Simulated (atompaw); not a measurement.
**PBE PAW (atompaw) dataset for Rh (Z = 45), scalar-relativistic all-electron reference.**

The input file (atompaw 4.2.0.5):

```
Rh 45
GGA-PBE scalarrelativistic loggrid 1500 logderivrange -2 5 176
5 5 4 0 0 0
5 0 1
5 1 0
4 2 8
0 0 0
c
c
c
c
v
c
c
c
v
c
v
2
2.85 2.45 2.00 1.75
y
1.2
n
y
0.55
n
y
4.2
n
custom rrkj gramschmidtortho sinc
3 -0.5 troulliermartins
2.85
2.85
2.85
2.85
2.85
2.85
PWSCFOUT
UPFDX 0.0125d0 UPFXMIN -7.d0 UPFZMESH 45.d0
END
```

Command:

```bash
atompaw < Rh.input > Rh.log
```

The program printed (summary file):

```
Completed calculations for Rh (AE)

 Exchange-correlation type: GGA, Perdew-Burke-Ernzerhof

 Radial integration grid is logarithmic
 r0 =   1.9184428E-04 h =   8.6329924E-03   n =      1500 rmax =   8.0000000E+01

 Scalar relativistic calculation

 AEatom converged in  36 iterations
   nz     =  45.00
   delta  =       4.227365445375E-17

 All Electron Orbital energies:
  n  l      occupancy      energy
  1  0      2.0000000E+00 -1.6933289E+03
  2  0      2.0000000E+00 -2.4549044E+02
  3  0      2.0000000E+00 -4.3867843E+01
  4  0      2.0000000E+00 -6.0632685E+00
  5  0      1.0000000E+00 -3.1607122E-01
  2  1      6.0000000E+00 -2.2000447E+02
  3  1      6.0000000E+00 -3.5489185E+01
  4  1      6.0000000E+00 -3.7058718E+00
  5  1      0.0000000E+00 -6.2520348E-02
  3  2      1.0000000E+01 -2.2094058E+01
  4  2      8.0000000E+00 -4.3660622E-01

 Total energy
   Total                    :    -9568.23169253216111

 ---
 Completed calculations for Rh (SC)

 Exchange-correlation type: GGA, Perdew-Burke-Ernzerhof

 Radial integration grid is logarithmic
 r0 =   1.9184428E-04 h =   8.6329924E-03   n =      1500 rmax =   8.0000000E+01

 Scalar relativistic calculation

 SCatom converged in   4 iterations
   nz     =  45.00
   delta  =       2.043857545015E-15

 Valence Electron Orbital energies:
  n  l      occupancy      energy
   5  0      1.0000000E+00 -3.1607122E-01
   5  1      0.0000000E+00 -6.2520348E-02
   4  2      8.0000000E+00 -4.3660622E-01

 Total energy
   Total                    :    -9568.23169250238061
   Valence                  :     -308.74318735899965

 PAW parameters:
       lmax =            2
         rc =    2.8565848667261107
        irc =         1114
   rc_shape =    2.4666361050960783
    rc_vloc =    2.0050030829836696
    rc_core =    1.7614502647719004
   Vloc: Norm-conserving Troullier-Martins with l= 3;e=  -5.0000E-01
   Projector type: RRKJ pseudization + Gram-Schmidt ortho.
   Sinc^2 compensation charge shape zeroed at   2.4666E+00

 Number of basis functions     6
 No.   n  nodes  l      Energy         Cp coeff         Occ
  1    5    4    0   -0.3160712E+00  0.1000000E+01  0.1000000E+01
  2  999    5    0    0.1200000E+01  0.1377989E-01  0.0000000E+00
  3    5    3    1   -0.6252035E-01  0.1000000E+01  0.0000000E+00
  4  999    4    1    0.5500000E+00  0.6818354E-02  0.0000000E+00
  5    4    1    2   -0.4366062E+00  0.1000000E+01  0.8000000E+01
  6  999    2    2    0.4200000E+01 -0.5180695E+00  0.0000000E+00

 Eigenvalues of overlap operator (in the basis of projectors):
    1        5.43223011E-04
    2        4.68714092E-02
    3        3.56437061E-01
    4        1.01366276E+00
    5        1.47753379E+01
    6        4.57440601E+03

 Orbital leakage outside PAW augmentation regions
   orb  is_core?  %out_of_sphere
   1 0    T           0.00
   2 0    T          -0.00
   3 0    T           0.00
   4 0    T           0.02
   5 0    F          58.35
   2 1    T           0.00
   3 1    T           0.00
   4 1    T           0.12
   5 1    F          87.94
   3 2    T           0.00
   4 2    F           7.13

 Summary of PAW energies
   Total valence energy     :   -308.74319784623668
   Smooth energy            :      1.00287654734157
   One center               :   -309.74607439357823
   Smooth kinetic           :      7.98194317819188
   Vloc energy              :     -2.74324030516589
   Smooth exch-corr         :     -7.07755495135638
   One-center xc            :   -269.91532122374758
```

Note: ghost states, extra bound levels that the all-electron valence spectrum of the same l lacks: s at -168.8 eV, p at -21.0 eV. A true bound ghost makes a file unfit for plane-wave use.

The run took about 7 s on one core of a shared server CPU.
